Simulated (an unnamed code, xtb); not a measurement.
One start, two levels: [AlOCl2]−, start shape: pyramidal, angles summing to 284°.

```xyz
4

Al     0.2466     0.6215     0.4853
O     -0.1061     1.0896    -1.1013
Cl    -1.6333    -0.5719     0.7392
Cl     1.4928    -1.1391    -0.1230
```
Charge -1, spin multiplicity 1.

With GFN2-xTB in xtb 6.7.1 the first stationary point (minimum) lies 240.8 kJ/mol below the start; the intended bonds are there, in a shape that is planar with angles of 103°, 128° and 128°; point group C2v.

Q: What does B3LYP (VWN5)-D3(BJ)/def2-TZVPD, restricted as run in the unnamed code give from the same start?

A: The same connectivity: the first stationary point (minimum) lies 248.4 kJ/mol below the start; the intended bonds are there, in a shape that is trigonal planar; point group C2v.
Bonds (Å): Al1–O2 1.623, Al1–Cl3 2.178, Al1–Cl4 2.178; angles (°): O2–Al1–Cl3 127.7, O2–Al1–Cl4 127.7, Cl3–Al1–Cl4 104.7.  Bonds are judged by distance (1.2 times the sum of covalent radii, 1.32 for bridging hydrogen, 1.5 where pieces are held stiffly; atoms across a flat four-ring of two O, N, S or halogen bridges, and doubly bridged s-block atoms, are not joined).
